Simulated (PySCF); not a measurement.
Substituent effects on chemical shifts

Parent skeleton `[CH3:1][CH2:2][C:3]1=[CH:4][CH2:5][O:6]1`; one hydrogen on atom 1 is replaced by X. Hydrogens on one atom are averaged.

Fast rotation and ring inversion assumed for equivalent nuclei, gas phase, non-relativistic Hamiltonian, one computed conformer. Structure optimised with GFN2-xTB; shieldings: GIAO PBE0/pcSseg-1; PySCF 2.14.0 with density-fitted response routines.

Referencing at the same level of theory: TMS for 13C and 1H; 17O against H2O.

Four derivatives gave (δ, ppm):
```json
{"compound": "1", "C1": "35.6", "C2": "28.2", "C3": "179.7", "C4": "109.3", "C5": "76.6", "O6": "179.3", "H(C1)": "2.02", "H(C2)": "2.24", "H(C4)": "5.58"}
{"compound": "2", "C1": "31.9", "C2": "25.6", "C3": "175.1", "C4": "110.0", "C5": "76.9", "O6": "169.1", "H(C1)": "2.11", "H(C2)": "2.80", "H(C4)": "5.60"}
{"compound": "3", "C1": "64.0", "C2": "35.9", "C3": "177.9", "C4": "107.7", "C5": "77.4", "O6": "174.9", "H(C1)": "4.06", "H(C2)": "2.53", "H(C4)": "5.56"}
{"compound": "4", "C1": "49.4", "C2": "39.5", "C3": "176.7", "C4": "109.0", "C5": "76.8", "O6": "173.2", "H(C1)": "3.19", "H(C2)": "2.38", "H(C4)": "5.56"}
```

Question: Their substituents are CH2F, CHF2, NHSiH3, OSiH3. Which is which?

Answer: 1: X = CH2F (FCCCC1=CCO1); 2: X = CHF2 (FC(F)CCC1=CCO1); 3: X = OSiH3 ([SiH3]OCCC1=CCO1); 4: X = NHSiH3 ([SiH3]NCCC1=CCO1).

Experimental scales use liquid or dissolved standards, which lie at an offset from isolated H2O (liquid H2O: subtract about 36 ppm).

Run times: 4 timed runs behind this (PBE0/pcSseg-1 NMR shielding; inputs of 17 to 19 atoms) needed 58 to 69 s of wall time each, on one thread of Arm Neoverse N1. The hosts were shared with other jobs.
